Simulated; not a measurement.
A set of 12 reactions (substitution), with CCSD(T)/CBS values in kJ/mol:

| reaction | ΔE |
| --- | --- |
| `OC(O)[NH][SbH2]` + HBr → `OC(O)Br` + `[NH2][SbH2]` | 16.7 |
| `O[C]1([GaH2])C=N1` + NH₃ → `NC1(O)C=N1` + `[GaH3]` | 33.8 |
| `COC(=O)[SiH3]` + `C#CO` → `C#COC(=O)OC` + SiH₄ | 13.1 |
| `CCCC=O` + `CNC` → `CN(C)C=O` + `CCC` | -73.2 |
| `CN([SiH3])[SiH2]O` + `[CH3][Ga]([CH3])[NH2]` → `C[NH][Ga]([CH3])[CH3]` + `O[SiH2]N[SiH3]` | -2.6 |
| `CC(F)CO` + NH₃ → `CC(N)CO` + H–F | -6.9 |
| `C[CH](O)[GeH3]` + H–F → `C[CH](F)[GeH3]` + H₂O | -2.1 |
| `C[C@H]1O[C@@H]1Cl` + HCl → `Cl[C@H]1O[C@@H]1Cl` + CH₄ | 30.1 |
| `FCC(F)C(F)(F)OC(F)F` + H–F → `FC(F)OC(F)(F)F` + `FCCF` | 12.9 |
| `CN1BC1[SiH3]` + `CC(O)(O)F` → `COC(C)(O)F` + `[SiH3]C1BN1` | 41.1 |
| `CBC[SiH2]F` + `NBO` → `NBOC[SiH2]F` + `BC` | 142.7 |
| `CC(C)[O][GaH2]` + `[OH][GeH]([OH])[OH]` → `C[O][GeH]([OH])[OH]` + `CC[O][GaH2]` | 77.8 |

Computed with an electronic-structure code on PBE0-D4/def2-TZVP structures; ΔE is electronic, products minus reactants. CCSD(T)/CBS is the MP2 limit (def2-TZVPP, def2-QZVPP) plus CCSD(T) − MP2 in def2-TZVPP, frozen cores. This one scheme is used for every species. DFT in def2-TZVPP. B3LYP here is the variant with VWN-RPA as its local correlation; programs differ in this. Elements past krypton have def2 core potentials. For Br, Ga, Ge, Sb outer-core shells are correlated without core-valence functions, which leaves a few kJ/mol of doubt a bond. Scalar relativity is left out up to krypton. One conformer a species, not always the lowest.

**Question.** Give the mean, mean absolute and largest difference (level minus CCSD(T)/CBS, kJ/mol) for: r2SCAN-D4, PBE0-D4, ωB97X-V, ωB97M-V, PBE0, B3LYP, HF/def2-TZVPP, MP2/def2-TZVPP, CCSD/def2-TZVPP, CCSD(T)/def2-TZVPP, HF/def2-QZVPP, MP2/def2-QZVPP, MP2/CBS(def2), CCSD/CBS(def2). (An estimate is asked.)

**Answer.** The program gave:
```
             level  mean  mean absolute  largest
         r2SCAN-D4  -5.0            8.0    -16.8
           PBE0-D4  -4.1            6.0    -14.5
           ωB97X-V  -4.8            6.9    -16.6
           ωB97M-V  -3.2            4.9    -13.3
              PBE0  -5.4            7.9    -22.3
             B3LYP  -7.1           10.7    -27.0
     HF/def2-TZVPP  -9.4           15.2    -40.5
    MP2/def2-TZVPP  -0.2            3.7     -8.3
   CCSD/def2-TZVPP  -2.1            4.1     -9.5
CCSD(T)/def2-TZVPP  -1.7            2.3     -6.6
     HF/def2-QZVPP  -9.4           15.4    -41.2
    MP2/def2-QZVPP   0.7            3.8     -8.5
     MP2/CBS(def2)   1.5            4.5     -8.8
    CCSD/CBS(def2)  -0.4            2.0     -3.9
```

The largest T1 diagnostic in the set is 0.016, for `COC(=O)[SiH3]` (customary mark 0.02).

CCSD(T)/CBS is a level of theory with its own doubt, and the functionals carry their triple-zeta basis error, so these figures describe this set and don't rank the functionals.

Wall-clock times of runs on species here (2 to 15 atoms): PBE0-D4/def2-TZVPP single point (45 runs), 0.15 to 14 s each on 2 to 5 threads, plus one NVIDIA H100 GPU for 5 of the runs; CCSD(T)/def2-QZVPP single point (11 runs), 0.75 to 33 s each on 2 to 4 threads, plus one NVIDIA H100 GPU for 2 of the runs; PBE0-D4/def2-TZVP relaxation (45 runs), 0.65 s to 6.4 min each on 2 to 5 threads, plus one NVIDIA H100 GPU for 5 of the runs; PBE0-D4/def2-TZVP vibrational analysis (41 runs), 0.8 s to 12 min each on 2 to 5 threads, plus one NVIDIA H100 GPU for 2 of the runs. They ran on various AMD EPYC, Arm Neoverse and Intel Xeon processors (where recorded). Some hosts and some GPUs were shared with other jobs. The program was a development build.
